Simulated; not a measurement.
`C=[C]1[Al]([CH3])[SiH]1F`. Total charge 0; spin multiplicity 1.

```xyz
12

C     1.320    1.055    1.080
C     1.096    0.643   -0.175
Al   -0.409   -0.590   -0.449
C    -1.437   -1.878    0.585
Si    0.351    1.198   -1.754
F    -0.086    2.713   -2.076
H     1.534    0.357    1.889
H     1.322    2.107    1.368
H    -0.791   -2.494    1.216
H    -2.015   -2.538   -0.066
H    -2.144   -1.355    1.236
H     1.259    0.782   -2.855
```

(1) What are the harmonic wavenumbers in cm⁻¹ at PBE0-D4/def2-TZVP (finite differences of forces, unscaled)? (An estimate is asked.)

(2) Is this a minimum?

(3) Give the ideal-gas thermochemistry at 298.15 K and 1 bar (rigid rotor, harmonic oscillator; point group C1, symmetry number 1).

(4) Rotational constants (cm⁻¹)?

Results:

(1) The program gave: 43, 76, 99, 136, 170, 200, 348, 380, 487, 560, 608, 655, 677, 697, 751, 807, 891, 986, 1077, 1210, 1434, 1439, 1447, 1622, 2208, 3044, 3084, 3128, 3139, 3153.

(2) Yes, all 30 modes are real.

(3) Zero-point energy 206.7 kJ/mol; H(298) − E = 232.8 kJ/mol; entropy 394.5 J/(mol·K), of which translation 168.2, rotation 118.7, vibration 107.6; G(298) − E = 115.2 kJ/mol. Modes under 100 cm⁻¹ are hindered rotations or soft bends, so the harmonic entropy is rough.

(4) 0.1264, 0.04687, 0.03749.

Wall-clock times of runs on this molecule (12 atoms): PBE0-D4/def2-TZVP relaxation, 47 s; PBE0-D4/def2-TZVP vibrational analysis, 2.6 min. They ran on 4 threads of Intel Xeon 6975P-C. The hosts were shared, and the program was a development build.
